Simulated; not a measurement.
Species: the rutherfordium ion Rf22+. Configuration: [Hg] 6p2 (not the ground configuration). All-electron calculation, scalar-relativistic Kohn-Sham, BLYP, spin-polarised, spherical densities, finite nucleus; open shells are filled with parallel spins first (spin-orbit coupling, left out, can overturn this in heavy ions); Fermi nuclear charge, rms radius 5.95 fm (estimated from 0.836 A^(1/3) + 0.57 fm). Program: a radial shooting solver on a logarithmic mesh with Libxc functionals.

Radial electron density D(r) = 4 pi r^2 rho(r):

```
   r/bohr * D(r) (the largest magnitude, 213, reaches the edge; | marks zero)
0.0004813 |    *
0.0005514 |     *
0.0006368 |      *
0.0007295 |       *
0.0008425 |        *
0.0009653 |          *
 0.001115 |            *
 0.001277 |              *
 0.001475 |                *
  0.00169 |                  *
 0.001936 |                     *
 0.002236 |                        *
 0.002562 |                           *
 0.002958 |                              *
 0.003389 |                                *
 0.003914 |                                   *
 0.004485 |                                     *
 0.005179 |                                       *
 0.005934 |                                        *
 0.006798 |                                        *
 0.007851 |                                       *
 0.008995 |                                      *
  0.01039 |                                    *
   0.0119 |                                   *
  0.01374 |                                  *
  0.01575 |                                  *
  0.01819 |                                     *
  0.02083 |                                        *
  0.02387 |                                             *
  0.02757 |                                                  *
  0.03158 |                                                     *
  0.03648 |                                                      *
  0.04179 |                                                    *
  0.04826 |                                                *
  0.05529 |                                            *
  0.06386 |                                           *
  0.07316 |                                             *
  0.08382 |                                                  *
   0.0968 |                                                     *
   0.1109 |                                                    *
   0.1281 |                                             *
   0.1467 |                                      *
   0.1695 |                                  *
   0.1942 |                                   *
   0.2242 |                                       *
   0.2569 |                                       *
   0.2943 |                                  *
   0.3399 |                        *
   0.3894 |                 *
   0.4497 |              *
   0.5152 |             *
    0.595 |           *
   0.6817 |        *
   0.7873 |     *
    0.902 |   *
    1.033 |  *
    1.193 |*
    1.367 |*
    1.579 *
    1.809 *
    2.089 *
    2.394 *
    2.765 *
```

D(r) has 4 maxima, at r = 0.00648, 0.0350, 0.0999, 0.241 bohr, and minima at 0.0141, 0.0623, 0.172 bohr, inside which lie 1.80, 10.69, 29.99 electrons.

The run behind this needed 0.51 s of wall time on one thread of Intel Xeon Platinum 8259CL. The host was shared, so the time is rough.
